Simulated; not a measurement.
CH7FGeSi (`C[SiH2][GeH2][F]`), relaxed with RKS PBE0-D4/def2-TZVP in the Gaussian-basis code of the program from a PBE-D4/def2-SVP geometry. The force threshold is 0.005 eV/Å; the program also tests the step.

Total charge 0; spin multiplicity 1.

Start:

```xyz
11

C     1.124    0.619   -1.131
Si    0.012    0.896    0.374
Ge   -1.017   -1.204    0.898
F    -1.507   -1.827   -0.693
H     0.538    0.128   -1.933
H     1.977   -0.041   -0.874
H     1.525    1.577   -1.516
H    -1.076    1.892    0.071
H     0.785    1.391    1.569
H    -0.047   -2.275    1.480
H    -2.314   -1.155    1.756
```

**Question.** How much energy does the relaxation release, and in how many steps? (Estimate.)

**Answer.** The program gave: 3.67 kJ/mol, in 13 steps, 1 of them rejected.

**Question.** Which bonds change most? (Best estimate.)

**Answer.** The program gave: Ge3–F4 from 1.778 to 1.757 Å; C1–Si2 from 1.891 to 1.871 Å; Si2–H8 from 1.506 to 1.488 Å; Si2–H9 from 1.508 to 1.490 Å.

**Question.** Give the relaxed structure. (Estimate.)

**Answer.** The calculation gave: 
```xyz
11

C     1.157    0.637   -1.122
Si   -0.010    0.873    0.321
Ge   -1.019   -1.211    0.899
F    -1.663   -1.854   -0.604
H     0.622    0.216   -1.976
H     1.969   -0.043   -0.859
H     1.594    1.592   -1.425
H    -1.096    1.834   -0.012
H     0.705    1.379    1.526
H    -0.034   -2.288    1.397
H    -2.223   -1.134    1.856
```

Wall times of runs on this molecule (11 atoms): PBE0-D4/def2-SVP single point, 1.3 s; PBE0-D4/def2-TZVP relaxation, 41 s; PBE0-D4/def2-TZVP vibrational analysis, 2.4 min. They ran on 4 threads of Arm Neoverse V2 (where recorded). Some hosts were shared with other jobs. The program was a development build.
